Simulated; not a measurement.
**Nudged elastic band run: C3H11Al**

Input:

```yaml
crystal:
  periodic: [false, false, false]
  atoms:
    - { symbol: Al, position_ang: [-0.005157, 0.178844, 0.115281] }
    - { symbol: C, position_ang: [-0.013605, 0.306932, 2.094449] }
    - { symbol: H, position_ang: [-0.940999, -0.084228, 2.550642] }
    - { symbol: H, position_ang: [0.840402, -0.219038, 2.559196] }
    - { symbol: H, position_ang: [0.067959, 1.365325, 2.411434] }
    - { symbol: C, position_ang: [1.719601, 0.094464, -0.858507] }
    - { symbol: H, position_ang: [2.026119, -0.959205, -1.011039] }
    - { symbol: H, position_ang: [1.664854, 0.550241, -1.863158] }
    - { symbol: H, position_ang: [2.545276, 0.582122, -0.310179] }
    - { symbol: C, position_ang: [-1.724802, 0.181574, -0.870901] }
    - { symbol: H, position_ang: [-2.400365, -0.618091, -0.5118] }
    - { symbol: H, position_ang: [-2.270934, 1.13209, -0.714682] }
    - { symbol: H, position_ang: [-1.605275, 0.050409, -1.961045] }
    - { symbol: H, position_ang: [-0.185433, -3.072672, 0.659674] }
    - { symbol: H, position_ang: [-0.145839, -2.632567, 1.264835] }
basis:
  gaussian: { orbitals: "6-31G*" }
hamiltonian:
  xc: blyp
  dispersion: d4
neb:
  order_check: false
  images: 7
  f_tol: 0.05
  max_iterations: 60
  final_atoms:
    - { symbol: Al, position_ang: [-0.05789343, -0.95992025, -0.59630196] }
    - { symbol: C, position_ang: [-0.03922237, -0.05006361, 2.41839013] }
    - { symbol: H, position_ang: [-0.34331521, 0.02259554, 3.4741332] }
    - { symbol: H, position_ang: [0.97368734, 0.36035757, 2.29427657] }
    - { symbol: H, position_ang: [-0.75336307, 0.52448275, 1.80665944] }
    - { symbol: C, position_ang: [1.71761927, -0.11337906, -0.80533553] }
    - { symbol: H, position_ang: [2.12699531, -0.31614703, -1.81484592] }
    - { symbol: H, position_ang: [1.68794876, 0.98457378, -0.6900861] }
    - { symbol: H, position_ang: [2.45565442, -0.51190403, -0.08621221] }
    - { symbol: C, position_ang: [-1.73882243, -0.00183181, -1.01162585] }
    - { symbol: H, position_ang: [-2.5732183, -0.32188467, -0.36241941] }
    - { symbol: H, position_ang: [-1.64543648, 1.0952053, -0.93013958] }
    - { symbol: H, position_ang: [-2.05712073, -0.21634525, -2.05059963] }
    - { symbol: H, position_ang: [-0.1331687, -2.52310426, -0.22625932] }
    - { symbol: H, position_ang: [-0.04854236, -1.11643498, 2.13456617] }
  initial_path:
    images:
      - { positions_ang: [[-0.005157, 0.178844, 0.115281], [-0.013605, 0.306932, 2.094449], [-0.940999, -0.084228, 2.550642], [0.840402, -0.219038, 2.559196], [0.067959, 1.365325, 2.411434], [1.719601, 0.094464, -0.858507], [2.026119, -0.959205, -1.011039], [1.664854, 0.550241, -1.863158], [2.545276, 0.582122, -0.310179], [-1.724802, 0.181574, -0.870901], [-2.400365, -0.618091, -0.5118], [-2.270934, 1.13209, -0.714682], [-1.605275, 0.050409, -1.961045], [-0.185433, -3.072672, 0.659674], [-0.145839, -2.632567, 1.264835]] }
      - { positions_ang: [[-0.0037092, 0.13395363, 0.08632184], [-0.00981608, 0.23152828, 2.15069583], [-0.95549191, -0.13803195, 2.58576289], [0.82200721, -0.34114824, 2.59226934], [0.11027899, 1.28043508, 2.48037305], [1.71625942, 0.06854651, -0.89043294], [2.02762229, -0.9836497, -1.04673292], [1.6414189, 0.53686103, -1.88858768], [2.52844012, 0.56853022, -0.33166181], [-1.72003762, 0.1368422, -0.89939918], [-2.36754424, -0.6948938, -0.57211417], [-2.27989177, 1.07037545, -0.70639924], [-1.58003125, 0.05028416, -1.98963375], [-0.1999264, -2.74134099, 0.642402], [-0.15777647, -2.32209188, 1.34133674]] }
      - { positions_ang: [[-0.00226139, 0.08906327, 0.05736268], [-0.00602715, 0.15612457, 2.20694266], [-0.96998482, -0.19183589, 2.62088379], [0.80361242, -0.46325849, 2.62534269], [0.15259898, 1.19554516, 2.54931209], [1.71291784, 0.04262903, -0.92235887], [2.02912558, -1.00809439, -1.08242684], [1.6179838, 0.52348106, -1.91401737], [2.51160425, 0.55493843, -0.35314463], [-1.71527324, 0.0921104, -0.92789736], [-2.33472349, -0.77169661, -0.63242834], [-2.28884955, 1.0086609, -0.69811648], [-1.5547875, 0.05015932, -2.0182225], [-0.21441981, -2.41000999, 0.62513], [-0.16971394, -2.01161676, 1.41783847]] }
      - { positions_ang: [[-0.00081359, 0.0441729, 0.02840352], [-0.00223823, 0.08072085, 2.2631895], [-0.98447772, -0.24563984, 2.65600468], [0.78521763, -0.58536873, 2.65841603], [0.19491897, 1.11065523, 2.61825114], [1.70957626, 0.01671154, -0.95428481], [2.03062887, -1.03253909, -1.11812075], [1.5945487, 0.51010109, -1.93944705], [2.49476837, 0.54134665, -0.37462744], [-1.71050886, 0.0473786, -0.95639554], [-2.30190273, -0.84849941, -0.6927425], [-2.29780732, 0.94694635, -0.68983372], [-1.52954375, 0.05003448, -2.04681126], [-0.22891321, -2.07867898, 0.607858], [-0.18165141, -1.70114164, 1.49434021]] }
      - { positions_ang: [[0.00063421, -0.00071747, -0.00055564], [0.0015507, 0.00531714, 2.31943633], [-0.99897063, -0.29944379, 2.69112558], [0.76682284, -0.70747897, 2.69148937], [0.23723897, 1.02576531, 2.68719018], [1.70623468, -0.00920595, -0.98621075], [2.03213216, -1.05698378, -1.15381467], [1.5711136, 0.49672111, -1.96487674], [2.47793249, 0.52775486, -0.39611026], [-1.70574448, 0.0026468, -0.98489372], [-2.26908198, -0.92530221, -0.75305667], [-2.3067651, 0.88523179, -0.68155096], [-1.5043, 0.04990965, -2.07540001], [-0.24340661, -1.74734797, 0.59058601], [-0.19358888, -1.39066653, 1.57084195]] }
      - { positions_ang: [[-0.0139977, -0.24051816, -0.14949222], [-0.00864257, -0.00852805, 2.34417478], [-0.83505678, -0.21893395, 2.88687748], [0.81853897, -0.44051984, 2.59218617], [-0.01041154, 0.90044467, 2.4670575], [1.70908083, -0.03524922, -0.94099194], [2.05584795, -0.87177459, -1.31907248], [1.60032239, 0.61868428, -1.64617908], [2.47236297, 0.26784014, -0.31863575], [-1.71401396, 0.00152715, -0.99157675], [-2.34511606, -0.77444783, -0.65539735], [-2.14143294, 0.93772517, -0.74369811], [-1.64250518, -0.01665408, -2.06919991], [-0.21584714, -1.94128704, 0.38637468], [-0.15732725, -1.32210864, 1.711773]] }
      - { positions_ang: [[-0.02862961, -0.48031886, -0.2984288], [-0.01883584, -0.02237324, 2.36891323], [-0.67114292, -0.13842412, 3.08262939], [0.87025509, -0.1735607, 2.49288297], [-0.25806205, 0.77512403, 2.24692481], [1.71192698, -0.0612925, -0.89577314], [2.07956374, -0.68656541, -1.4843303], [1.62953118, 0.74064745, -1.32748142], [2.46679346, 0.00792542, -0.24116123], [-1.72228345, 0.00040749, -0.99825978], [-2.42115014, -0.62359344, -0.55773804], [-1.97610079, 0.99021855, -0.80584527], [-1.78071036, -0.0832178, -2.06299982], [-0.18828766, -2.13522612, 0.18216335], [-0.12106562, -1.25355075, 1.85270406]] }
      - { positions_ang: [[-0.04326152, -0.72011955, -0.44736538], [-0.0290291, -0.03621843, 2.39365168], [-0.50722906, -0.05791429, 3.27838129], [0.92197121, 0.09339843, 2.39357977], [-0.50571256, 0.64980339, 2.02679212], [1.71477312, -0.08733578, -0.85055433], [2.10327952, -0.50135622, -1.64958811], [1.65873997, 0.86261062, -1.00878376], [2.46122394, -0.2519893, -0.16368672], [-1.73055294, -0.00071216, -1.00494282], [-2.49718422, -0.47273906, -0.46007872], [-1.81076864, 1.04271192, -0.86799242], [-1.91891555, -0.14978152, -2.05679973], [-0.16072818, -2.32916519, -0.02204799], [-0.08480399, -1.18499286, 1.99363511]] }
      - { positions_ang: [[-0.05789343, -0.95992025, -0.59630196], [-0.03922237, -0.05006361, 2.41839013], [-0.34331521, 0.02259554, 3.4741332], [0.97368734, 0.36035757, 2.29427657], [-0.75336307, 0.52448275, 1.80665944], [1.71761927, -0.11337906, -0.80533553], [2.12699531, -0.31614703, -1.81484592], [1.68794876, 0.98457378, -0.6900861], [2.45565442, -0.51190403, -0.08621221], [-1.73882243, -0.00183181, -1.01162585], [-2.5732183, -0.32188467, -0.36241941], [-1.64543648, 1.0952053, -0.93013958], [-2.05712073, -0.21634525, -2.05059963], [-0.1331687, -2.52310426, -0.22625932], [-0.04854236, -1.11643498, 2.13456617]] }
```

Launched with:

```bash
$ dft run input.yaml --threads 2 --pin off --max-ram 3072MiB --backend cpu --events-out ev --progress --plain --runs-dir out
```

Output, in part (warnings, iteration lines, the closing report on the highest movable image, with atoms numbered from 0):

```
NEB end point (image 0): max|allowed force component| = 2.246e-2 eV/Å (the criterion of neb.relax_end_points is 1.000e-2)
NEB end point (image 8): max|allowed force component| = 2.198e-2 eV/Å (the criterion of neb.relax_end_points is 1.000e-2)
NEB iter   1: max|band force component| = 1.793e1 eV/Å  barrier→ = 6.6970 eV  barrier← = 7.0822 eV  Δτ_max = 0.2000 Å  (236 SCF iters)
NEB iter   2: max|band force component| = 3.666e0 eV/Å  barrier→ = 1.8499 eV  barrier← = 2.2351 eV  Δτ_max = 0.2000 Å  (200 SCF iters)
NEB iter   3: max|band force component| = 2.385e0 eV/Å  barrier→ = 1.1470 eV  barrier← = 1.5323 eV  Δτ_max = 0.1989 Å  (186 SCF iters)
NEB iter   4: max|band force component| = 1.776e0 eV/Å  barrier→ = 1.2234 eV  barrier← = 1.6086 eV  Δτ_max = 0.2000 Å  (193 SCF iters)
NEB iter   5: max|band force component| = 2.731e0 eV/Å  barrier→ = 1.3730 eV  barrier← = 1.7582 eV  Δτ_max = 0.1012 Å  (194 SCF iters)
NEB iter   6: max|band force component| = 1.168e0 eV/Å  barrier→ = 0.9908 eV  barrier← = 1.3761 eV  Δτ_max = 0.2000 Å  (189 SCF iters)
NEB iter   7: max|band force component| = 4.507e0 eV/Å  barrier→ = 1.5437 eV  barrier← = 1.9289 eV  Δτ_max = 0.1003 Å  (192 SCF iters)
NEB iter   8: max|band force component| = 2.018e0 eV/Å  barrier→ = 0.8134 eV  barrier← = 1.1986 eV  Δτ_max = 0.1903 Å  (190 SCF iters)
NEB iter   9: max|band force component| = 1.135e0 eV/Å  barrier→ = 0.7019 eV  barrier← = 1.0871 eV  Δτ_max = 0.1676 Å  (186 SCF iters)
NEB iter  10: max|band force component| = 8.859e-1 eV/Å  barrier→ = 0.7109 eV  barrier← = 1.0961 eV  Δτ_max = 0.1269 Å  (186 SCF iters)
NEB iter  11: max|band force component| = 1.439e0 eV/Å  barrier→ = 0.7605 eV  barrier← = 1.1458 eV  CI = image 4  Δτ_max = 0.2000 Å  (180 SCF iters)
NEB iter  12: max|band force component| = 8.657e-1 eV/Å  barrier→ = 1.1722 eV  barrier← = 1.5574 eV  CI = image 4  Δτ_max = 0.1976 Å  (187 SCF iters)
NEB iter  13: max|band force component| = 8.989e-1 eV/Å  barrier→ = 1.2557 eV  barrier← = 1.6409 eV  CI = image 4  Δτ_max = 0.0972 Å  (187 SCF iters)
NEB iter  14: max|band force component| = 4.919e-1 eV/Å  barrier→ = 1.1588 eV  barrier← = 1.5440 eV  CI = image 4  Δτ_max = 0.1880 Å  (190 SCF iters)
NEB iter  15: max|band force component| = 1.061e0 eV/Å  barrier→ = 1.2124 eV  barrier← = 1.5976 eV  CI = image 4  Δτ_max = 0.0939 Å  (185 SCF iters)
NEB iter  16: max|band force component| = 1.038e-1 eV/Å  barrier→ = 1.1330 eV  barrier← = 1.5182 eV  CI = image 4  Δτ_max = 0.0552 Å  (183 SCF iters)
NEB iter  17: max|band force component| = 4.127e-2 eV/Å  barrier→ = 1.1292 eV  barrier← = 1.5144 eV  CI = image 4  Δτ_max = 0.1871 Å  (190 SCF iters)
NEB iter  18: max|band force component| = 1.820e-1 eV/Å  barrier→ = 1.1245 eV  barrier← = 1.5098 eV  CI = image 4  Δτ_max = 0.0942 Å  (27 SCF iters)
NEB iter  19: max|band force component| = 1.487e-1 eV/Å  barrier→ = 1.1228 eV  barrier← = 1.5081 eV  CI = image 4  Δτ_max = 0.1864 Å  (186 SCF iters)
NEB iter  20: max|band force component| = 1.180e-1 eV/Å  barrier→ = 1.1218 eV  barrier← = 1.5070 eV  CI = image 4  Δτ_max = 0.1003 Å  (186 SCF iters)
NEB iter  21: max|band force component| = 8.823e-2 eV/Å  barrier→ = 1.1217 eV  barrier← = 1.5069 eV  CI = image 4  Δτ_max = 0.0306 Å  (185 SCF iters)
NEB iter  22: max|band force component| = 2.449e-2 eV/Å  barrier→ = 1.1215 eV  barrier← = 1.5068 eV  CI = image 4  Δτ_max = 0.0000 Å  (370 SCF iters)
Total energy: -9883.51968775 eV, -363.2126492345 hartree
Atom 0 at    -0.017722    -0.442141    -0.091393 Å, force     0.005222     0.002664    -0.002681 eV/Å
Atom 1 at    -0.066096    -0.017412     2.053712 Å, force    -0.001995     0.005886    -0.000916 eV/Å
Atom 2 at    -0.992987    -0.202892     2.620671 Å, force    -0.000088     0.001977     0.002597 eV/Å
Atom 3 at     0.804161    -0.222606     2.698865 Å, force    -0.000221    -0.000755    -0.002728 eV/Å
Atom 4 at    -0.040582     1.069461     1.837934 Å, force    -0.002164    -0.000495     0.001168 eV/Å
Atom 5 at     1.773940    -0.017811    -0.793413 Å, force    -0.001900    -0.000621     0.001193 eV/Å
Atom 6 at     1.932973    -0.426617    -1.806594 Å, force    -0.001191    -0.000667    -0.000420 eV/Å
Atom 7 at     1.932153     1.074100    -0.859350 Å, force     0.000434     0.001903    -0.000359 eV/Å
Atom 8 at     2.570098    -0.425026    -0.146127 Å, force     0.001165     0.000663     0.000456 eV/Å
Atom 9 at    -1.799482    -0.082969    -0.852376 Å, force     0.000702    -0.000652     0.001903 eV/Å
Atom 10 at    -2.601577    -0.510976    -0.226223 Å, force    -0.001229     0.000266    -0.000821 eV/Å
Atom 11 at    -1.991146     1.002560    -0.933255 Å, force    -0.000457     0.000731     0.000034 eV/Å
Atom 12 at    -1.912920    -0.505101    -1.866221 Å, force     0.001376    -0.000091    -0.000288 eV/Å
Atom 13 at     0.004668    -2.090022     0.582081 Å, force    -0.005990    -0.002165     0.000230 eV/Å
Atom 14 at    -0.023679    -1.346348     1.335890 Å, force     0.006337    -0.008643     0.000631 eV/Å
Dipole moment:    -0.003777     0.111411     0.108209 e Å
```

It converged. The band force fell under the threshold earlier too, but the program's further tests of the path sent the band on. A structure lower than the first end lies on the path between it and the top, so the climb from that side starts below the end, which may itself be a saddle point or a shallow side well. Neighbouring images differ by up to 1.3 eV, so the band resolves the path poorly. A vibrational analysis at the climbing image gives one clearly imaginary mode, 1275i cm⁻¹: a first-order saddle point. The orbitals stay closed-shell, which can raise the energy where a bond breaks towards radicals; this wasn't checked here.

Final band (atoms are numbered from 1 in the order of the input):

| image | path coordinate (Å) | energy (eV) | Al1–C2 (Å) | H14–H15 (Å) | Al1–H14 (Å) |
| --- | --- | --- | --- | --- | --- |
| 0 | 0.00 | 0.00 | 1.98 | 0.75 | 3.30 |
| 1 | 0.95 | 0.00 | 1.98 | 0.75 | 3.06 |
| 2 | 1.90 | 0.00 | 1.98 | 0.75 | 2.94 |
| 3 | 2.85 | 0.14 | 1.99 | 0.76 | 2.32 |
| 4 | 3.80 | 1.12 | 2.19 | 1.06 | 1.78 |
| 5 | 4.67 | -0.19 | 2.68 | 1.90 | 1.61 |
| 6 | 5.54 | -0.38 | 3.10 | 2.57 | 1.61 |
| 7 | 6.41 | -0.38 | 3.14 | 2.66 | 1.61 |
| 8 | 7.27 | -0.39 | 3.15 | 2.75 | 1.61 |

Time of the run: 7.5 min on 2 threads of Arm Neoverse N1, on a shared host, peak memory 0.14 GiB.
